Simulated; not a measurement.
Program: an electronic-structure code.

Input file:

```yaml
crystal:
  lattice:
    - [0.0, 5.43, 5.43]
    - [5.43, 0.0, 5.43]
    - [5.43, 5.43, 0.0]
  atoms:
    - { symbol: Si, position: [-0.00342068, 0.00203591, 0.01703107] }
    - { symbol: Si, position: [0.12658958, 0.12835708, 0.13620569] }
    - { symbol: Si, position: [0.00393074, 0.04020463, 0.50921515] }
    - { symbol: Si, position: [0.12926359, 0.15222265, 0.64337613] }
    - { symbol: Si, position: [-0.00090603, 0.5018974, 0.00272009] }
    - { symbol: Si, position: [0.1239921, 0.62610264, 0.1231141] }
    - { symbol: Si, position: [-0.04408129, 0.50875735, 0.48837816] }
    - { symbol: Si, position: [0.11560941, 0.66929138, 0.6372463] }
    - { symbol: Si, position: [0.50069132, 0.00304996, -0.00360936] }
    - { symbol: Si, position: [0.6224646, 0.12447087, 0.12771595] }
    - { symbol: Si, position: [0.50071083, -0.00408041, 0.50253474] }
    - { symbol: Si, position: [0.62877105, 0.12465448, 0.62148386] }
    - { symbol: Si, position: [0.49743945, 0.49859566, -0.01204779] }
    - { symbol: Si, position: [0.62318148, 0.62888438, 0.10742599] }
    - { symbol: Si, position: [0.47194048, 0.49615322, 0.48106179] }
    - { symbol: Si, position: [0.58489448, 0.62088872, 0.61493756] }
    - { symbol: O, position: [0.9338082, 0.68900758, 0.56464307] }
magnetization:
  spin_polarized: true
basis:
  ecutwfc: 420.0
kpoints:
  mp_grid: { grid: [2, 2, 2] }
hamiltonian:
  xc: pbe
  dispersion: d3bj
  pseudopotentials: { kind: paw, paw: { folder: soft_1 } }
scf:
  occupations: { method: fermi_dirac, width: 0.02 }
  lower_state_search: "off"
  max_iter: 5
neb:
  images: 5
  f_tol: 0.05
  initial_path: linear
  max_iterations: 8
  final_atoms:
    - { symbol: Si, position: [-0.04323691, 0.0467516, 0.00868096] }
    - { symbol: Si, position: [0.12369769, 0.12868036, 0.12527025] }
    - { symbol: Si, position: [-0.00299099, -0.01578547, 0.50127705] }
    - { symbol: Si, position: [0.13018467, 0.07338761, 0.65251651] }
    - { symbol: Si, position: [-0.00052493, 0.49810854, 0.00107694] }
    - { symbol: Si, position: [0.11699828, 0.57750577, 0.16923622] }
    - { symbol: Si, position: [0.00482884, 0.44499306, 0.54038253] }
    - { symbol: Si, position: [0.12695112, 0.60866325, 0.62764103] }
    - { symbol: Si, position: [0.49722294, 0.01595772, -0.00184903] }
    - { symbol: Si, position: [0.58568908, 0.17823917, 0.12041525] }
    - { symbol: Si, position: [0.50167943, -0.00022547, 0.4954162] }
    - { symbol: Si, position: [0.62287288, 0.12491687, 0.62399773] }
    - { symbol: Si, position: [0.47339201, 0.54966375, -0.00468489] }
    - { symbol: Si, position: [0.6234447, 0.64044078, 0.12820559] }
    - { symbol: Si, position: [0.50105982, 0.49943955, 0.50233925] }
    - { symbol: Si, position: [0.62988473, 0.62392386, 0.62384607] }
    - { symbol: O, position: [0.93686666, 0.81211683, 0.19144983] }
  order_check: true
```

Launched with:

```bash
$ dft run input.yaml --threads 2 --pin off --max-ram 5120MiB --backend cpu --events-out ev --progress --plain --runs-dir out
```

Task: What happens when this is run?

Result: The run did not converge.

```
[...]
Error: did not converge after 5 iterations: dr2 = 1.21e-2 (threshold 1.00e-7), under the density mixer `msr1`, which `scf.mixing.algorithm: auto` chose by the deck's other keys (type `scf.mixing.algorithm: msr1` to keep it); raise `scf.max_iter`, which need not help a stalled SCF, or adjust the mixing (`scf.mixing`) or, under a smearing, its width (`scf.occupations.width`, in either direction: another width is another result); this run sums exchange and correlation on more points than the dense …
```

Time and hardware: the PBE-D3(BJ) path search behind this (17 atoms in its input) lasted 4.1 s of wall time on 2 threads of Arm Neoverse V2, with a peak memory of 0.62 GiB. The host was shared, so the time is rough. The program was a development build.
